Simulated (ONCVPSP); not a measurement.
## revPBE ONCV dataset for K (Z = 19), scalar-relativistic all-electron reference.

ONCVPSP 4.0.1 was run on this input:

```
# ATOM AND REFERENCE CONFIGURATION
# atsym  z   nc   nv     iexc    psfile
  K 19.00    3    3  -102130      upf
#
#   n    l    f
    1    0    2.00
    2    0    2.00
    2    1    6.00
    3    0    2.00
    3    1    6.00
    4    0    1.00
#
# PSEUDOPOTENTIAL AND OPTIMIZATION
# lmax
    2
#
#   l,   rc,      ep,       ncon, nbas, qcut
    0    2.55    0.00    3    6    4.00
    1    1.25    0.00    5    9    6.70
    2    2.00    0.06    4    7    4.80
#
# LOCAL POTENTIAL
# lloc, lpopt,  rc(5),   dvloc0
    4    5    0.85    1.00
#
# VANDERBILT-KLEINMAN-BYLANDER PROJECTORs
# l, nproj, debl
    0    2    0.80
    1    2    1.20
    2    1    1.90
#
# MODEL CORE CHARGE
# icmod, fcfact, rcfact
    1    0.45    0.00
#
# LOG DERIVATIVE ANALYSIS
# epsh1, epsh2, depsh
   -3.00    5.00    0.02
#
# OUTPUT GRID
# rlmax, drl
    6.00    0.01
#
# TEST CONFIGURATIONS
# ncnf
    4
# nvcnf
#   n    l    f
    3
    3    0    2.00
    3    1    6.00
    4    0    0.00
#
    3
    3    0    2.00
    3    1    6.00
    4    0    0.50
#
    4
    3    0    2.00
    3    1    6.00
    4    0    0.00
    4    1    1.00
#
    3
    3    0    2.00
    3    1    5.00
    4    0    1.00
#
```

Command:

```bash
oncvpsp.x < K.dat > K.out
```

The program printed (shortened: citation, most of the input echo, consistency checks and plot data are left out):

```
ONCVPSP  (Optimized Norm-Conservinng Vanderbilt PSeudopotential)
scalar-relativistic version 4.0.1

#   n    l    f        energy (Ha)
    1    0    2.00    -1.2945928E+02
    2    0    2.00    -1.2992253E+01
    2    1    6.00    -1.0293278E+01
    3    0    2.00    -1.3009738E+00
    3    1    6.00    -6.9229461E-01
    4    0    1.00    -8.3615445E-02

Reference configufation results
  iterations    25
  all-electron total energy (Ha)   -6.02204333D+02

Begin loop to  construct optimized pseudo wave functions
and semi-local pseudopoentials for all angular momenta

Calculating optimized projector #   1

 for l=   0

    Fraction of norm inside rc  0.983412
    Optimizing pswf for qcut=   4.01 a_B^-1,  ecut=   8.03 Ha
    Residual kinetic energy error=  5.55D-07 Ha

    Energy error per electron        Cutoff
         Ha          eV             Ha
         0.01000     0.27211        3.50
         0.00100     0.02721        4.89
         0.00010     0.00272        6.09
         0.00001     0.00027        6.94

Calculating optimized projector #   2

 for l=   0

    Fraction of norm inside rc  0.060975
    Optimizing pswf for qcut=   4.01 a_B^-1,  ecut=   8.03 Ha
    Residual kinetic energy error=  1.20D-06 Ha

    Energy error per electron        Cutoff
         Ha          eV             Ha
         0.01000     0.27211        2.10
         0.00100     0.02721        3.40
         0.00010     0.00272        4.62
         0.00001     0.00027        5.66

   Wellstate for l =  1  n =  4
     eigenvalue =   0.5077
     asymptotic potential =   1.0077
     half-point radius =  3.6992

Calculating optimized projector #   1

 for l=   1

    Fraction of norm inside rc  0.433520
    Optimizing pswf for qcut=   6.70 a_B^-1,  ecut=  22.45 Ha
    Residual kinetic energy error=  6.07D-04 Ha

    Energy error per electron        Cutoff
         Ha          eV             Ha
         0.01000     0.27211        8.38
         0.00100     0.02721       19.63
         0.00010     0.00272       76.84
         0.00001     0.00027      152.36

Calculating optimized projector #   2

 for l=   1

    Fraction of norm inside rc  0.100678
    Optimizing pswf for qcut=   6.70 a_B^-1,  ecut=  22.45 Ha
    Residual kinetic energy error=  2.65D-04 Ha

    Energy error per electron        Cutoff
         Ha          eV             Ha
         0.01000     0.27211        7.68
         0.00100     0.02721       11.35
         0.00010     0.00272       48.74
         0.00001     0.00027      194.47

   Wellstate for l =  2  n =  3
     eigenvalue =   0.0600
     asymptotic potential =   0.5600
     half-point radius =  9.2975

Calculating optimized projector #   1

 for l=   2

    Fraction of norm inside rc  0.255134
    Optimizing pswf for qcut=   4.81 a_B^-1,  ecut=  11.56 Ha
    Residual kinetic energy error=  4.27D-03 Ha

    Energy error per electron        Cutoff
         Ha          eV             Ha
         0.01000     0.27211       10.06
         0.00100     0.02721       23.74
         0.00010     0.00272       41.70
         0.00001     0.00027       52.54

Construct Vanderbilt / Kleinmman-Bylander projectors

B matrix Hermiticity error, ll=   0
   1   2    3.7457E-05

  Orthonormal projector coefficients  6.4651E+00  5.3297E-01

B matrix Hermiticity error, ll=   1
   1   2    8.1191E-05

  Orthonormal projector coefficients  8.3959E+00  2.8798E+00

Model core correction analysis
  based on d2Exc/dn_idn_j

d2excae - all-electron derivatives

   -3.810085D-02   -3.327621D-02   -1.392811D-03
   -3.327104D-02   -3.085676D-02   -1.527175D-03
   -1.363147D-03   -1.473198D-03   -4.357093D-04

d2excps - pseudofunction derivatives with no core correction

   -4.527080D-02   -3.342442D-02   -1.850869D-03
   -3.341850D-02   -3.205451D-02   -1.511202D-03
   -1.821934D-03   -1.457175D-03   -4.596597D-04

rms 2nd derivative error    2.433740E-03

Polynomial model core charge

d2excps - pseudofunction derivatives with core correction

   -3.468212D-02   -3.134578D-02   -1.286391D-03
   -3.133980D-02   -3.199961D-02   -1.383286D-03
   -1.256656D-03   -1.329246D-03   -4.302411D-04

rms 2nd derivative error    1.509754E-03

Pseudoatom total energy  -28.632495

Diagnostic tests using Vanderbilt-Kleinman-Bylander pseudopotentials
  1 or more projectors used as specified by nproj input data

   l    rcore       rmatch      e in        delta e   norm test  slope test

   0   2.5605861   2.6383311  -1.3009738   0.0000002   1.0000717   1.0000617
   0   2.5605861   2.6383311  -0.0836154   0.0000014   1.0000270   0.9999927

   1   1.2565497   1.2947013  -0.6922946  -0.0000064   1.0000612   1.0001021
   1   1.2565497   1.2947013   0.5077054   0.0000058   1.0001826   1.0001826

   2   2.0036515   2.0644867   0.0600000   0.0000010   1.0000010   1.0000010

 Testing for bound ghosts
   n   l    E NL Schr. Eq   E Basis Diag.   E Cutoff

   1   0       -1.300974       -1.300848     19.71
   2   0       -0.083614       -0.055968     19.71

   2   1       -0.692301       -0.682838    249.45

 Testing for highly-localized positive-energy ghosts
       l    <radius>/rc     E Basis Diag.   E Cutoff

Test configuration 0

   n   l     f        eae           eps        diff
   1   0  2.0000 -129.45928482
   2   0  2.0000  -12.99225261
   2   1  6.0000  -10.29327774
   3   0  2.0000   -1.30097381   -1.30097363    1.78D-07
   3   1  6.0000   -0.69229461   -0.69230101   -6.40D-06
   4   0  1.0000   -0.08361545   -0.08361401    1.43D-06

    Total energies and differences
      AE_ref= -6.02204333D+02  AE_tst= -6.02204333D+02  dif=  0.00D+00
      PS_ref= -2.86324952D+01  PS_tst= -2.86324952D+01  dif=  4.26D-14
      PSP excitation error= -4.26D-14

Test configuration 1

   n   l     f        eae           eps        diff
   1   0  2.0000 -129.68429360
   2   0  2.0000  -13.21672735
   2   1  6.0000  -10.51777421
   3   0  2.0000   -1.52325388   -1.52380579   -5.52D-04
   3   1  6.0000   -0.91326252   -0.91337728   -1.15D-04

    Total energies and differences
      AE_ref= -6.02204333D+02  AE_tst= -6.02047702D+02  dif=  1.57D-01
      PS_ref= -2.86324952D+01  PS_tst= -2.84758528D+01  dif=  1.57D-01
      PSP excitation error= -1.15D-05

Test configuration 2

   n   l     f        eae           eps        diff
   1   0  2.0000 -129.56260701
   2   0  2.0000  -13.09534088
   2   1  6.0000  -10.39637977
   3   0  2.0000   -1.40320382   -1.40339018   -1.86D-04
   3   1  6.0000   -0.79413638   -0.79416685   -3.05D-05
   4   0  0.5000   -0.15415200   -0.15415615   -4.15D-06

    Total energies and differences
      AE_ref= -6.02204333D+02  AE_tst= -6.02145253D+02  dif=  5.91D-02
      PS_ref= -2.86324952D+01  PS_tst= -2.85734128D+01  dif=  5.91D-02
      PSP excitation error= -1.73D-06

Test configuration 3

   n   l     f        eae           eps        diff
   1   0  2.0000 -129.51374350
   2   0  2.0000  -13.04670975
   2   1  6.0000  -10.34769510
   3   0  2.0000   -1.35481110   -1.35528242   -4.71D-04
   3   1  6.0000   -0.74536581   -0.74549661   -1.31D-04
   4   1  1.0000   -0.05106731   -0.05106802   -7.07D-07

    Total energies and differences
      AE_ref= -6.02204333D+02  AE_tst= -6.02149428D+02  dif=  5.49D-02
      PS_ref= -2.86324952D+01  PS_tst= -2.85775834D+01  dif=  5.49D-02
      PSP excitation error= -6.54D-06

Test configuration 4

   n   l     f        eae           eps        diff
   1   0  2.0000 -130.03817594
   2   0  2.0000  -13.55175565
   2   1  6.0000  -10.85515576
   3   0  2.0000   -1.78184976   -1.78470696   -2.86D-03
   3   1  5.0000   -1.15436928   -1.15208153    2.29D-03
   4   0  1.0000   -0.31277603   -0.31288384   -1.08D-04

    Total energies and differences
      AE_ref= -6.02204333D+02  AE_tst= -6.01287813D+02  dif=  9.17D-01
      PS_ref= -2.86324952D+01  PS_tst= -2.77168115D+01  dif=  9.16D-01
      PSP excitation error=  8.37D-04
```

The run took about 2.9 s on one core of a shared server CPU.
